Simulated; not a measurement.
Reaction (substitution at a C–Sn bond): `C[NH][SnH2][CH]=O` + `CCO` → `CCOC=O` + `C[NH][SnH3]`

Computed with an electronic-structure code on PBE0-D4/def2-TZVP structures; ΔE is electronic, products minus reactants. CCSD(T)/CBS is the MP2 limit (def2-TZVPP, def2-QZVPP) plus CCSD(T) − MP2 in def2-TZVPP, frozen cores. DFT in def2-TZVPP. Elements past krypton have def2 core potentials. For Sn outer-core shells are correlated without core-valence functions, which leaves a few kJ/mol of doubt a bond. One conformer a species, not always the lowest.

Q: Is it downhill or uphill in electronic energy at CCSD(T)/CBS, and by how much? (Best estimate.)

A: The calculation gave: Downhill: ΔE = -17.0 kcal/mol.

Q: What do these levels give: PBE-D4, r2SCAN-D4, HF/def2-TZVPP, MP2/def2-QZVPP, SCS-MP2/def2-QZVPP, CCSD/CBS(def2)? (An estimate is asked.)

A: Computed: PBE-D4 -18.6, r2SCAN-D4 -20.6, HF/def2-TZVPP -21.6, MP2/def2-QZVPP -18.1, SCS-MP2/def2-QZVPP -17.6, CCSD/CBS(def2) -17.0 kcal/mol.

Largest T1 diagnostic among the species: 0.015.

From PBE to PBE0 (25 % exact exchange), in def2-TZVPP and without D4, ΔE moves by −1.1 kcal/mol. In def2-TZVPP, CCSD(T) changes the Hartree–Fock value by +3.1 kcal/mol (the triples alone add −0.1 kcal/mol) and MP2 changes it by +2.7 kcal/mol.

Wall times of runs on species here (9 to 12 atoms): PBE-D4/def2-TZVPP single point (4 runs), 1.6 to 4.8 s each on 2 to 4 threads; PBE0-D4/def2-TZVP vibrational analysis (2 runs), 63 s to 2.1 min each on 2 threads. They ran on AMD EPYC or Arm Neoverse V2 (where recorded). Some hosts were shared with other jobs. The program was a development build.
